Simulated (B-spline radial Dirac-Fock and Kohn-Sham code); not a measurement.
# Magnetic form factor of the 3d shell of At⁵⁹⁺

System: At⁵⁹⁺ in the configuration [Ar] 3d8.

These are calculated numbers from a radial B-spline solver; the model is Dirac-Fock densities. ⟨j_K⟩ is the integral of the 3d radial density with the spherical Bessel function j_K(4πsr), s = sin θ/λ.

```tsv
s (Å⁻¹)	⟨j0⟩	⟨j2⟩	⟨j4⟩
0	1.0000	0.0000	0.0000
0.08	0.9988	0.0005	0.0000
0.09	0.9985	0.0006	0.0000
0.11	0.9978	0.0009	0.0000
0.14	0.9964	0.0014	0.0000
0.17	0.9948	0.0021	0.0000
0.2	0.9928	0.0029	0.0000
0.25	0.9887	0.0045	0.0000
0.3	0.9838	0.0065	0.0000
0.37	0.9755	0.0098	0.0000
0.44	0.9655	0.0137	0.0001
0.54	0.9485	0.0204	0.0002
0.66	0.9240	0.0299	0.0004
0.8	0.8904	0.0428	0.0008
0.97	0.8431	0.0605	0.0017
1.18	0.7768	0.0845	0.0035
1.43	0.6900	0.1142	0.0069
```

Radial moments of the shell: ⟨r²⟩ = 0.02463, ⟨r⁴⟩ = 0.001024, ⟨r⁶⟩ = 6.447e-05 in powers of bohr.
